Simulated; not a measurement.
Task: Species: the americium ion Am22+. Configuration: [Xe] 4f14 5d5. All-electron calculation, Dirac Kohn-Sham, exchange-only PBE, spin-unpolarised, spherical densities, finite nucleus; open shells fill j = l - 1/2 first; Fermi nuclear charge, rms radius 5.9048 fm. Program: a radial shooting solver on a logarithmic mesh with Libxc functionals. Some entries of the table are withheld. Estimate them.

orbital  occ.  eigenvalue (hartree)  <1/r> (bohr^-1)
1s1/2       2             -4615.479            129.8
2s1/2       2             -887.9726            33.07
2p1/2       2             -858.9375            33.07
2p3/2       4             -693.7632            23.66
3s1/2       2             -240.2989            12.00
3p1/2       2             -226.8418            11.92
3p3/2       4             -188.4223            9.423
3d3/2       4             -166.9701            9.327
3d5/2       6             -159.3109            8.840
4s1/2       2             -75.75849            5.164
4p1/2       2                   (1)            5.060
4p3/2       4                   (2)            4.204
4d3/2       4             -49.46046            4.032
4d5/2       6             -47.58288            3.861
4f5/2       6                   (3)              (4)
4f7/2       8                   (5)              (6)
5s1/2       2             -30.20761              (7)
5p1/2       2             -27.65146            2.307
5p3/2       4             -24.81811            2.008
5d3/2       4             -20.88765            1.851
5d5/2       1             -20.40081            1.795

Result: 
(1) 4p1/2 eigenvalue (hartree): -69.58231
(2) 4p3/2 eigenvalue (hartree): -59.32532
(3) 4f5/2 eigenvalue (hartree): -34.61482
(4) 4f5/2 <1/r> (bohr^-1): 3.617
(5) 4f7/2 eigenvalue (hartree): -34.10579
(6) 4f7/2 <1/r> (bohr^-1): 3.554
(7) 5s1/2 <1/r> (bohr^-1): 2.400

Run time: the run behind this took 0.15 s (wall time) on one thread (processor not recorded).
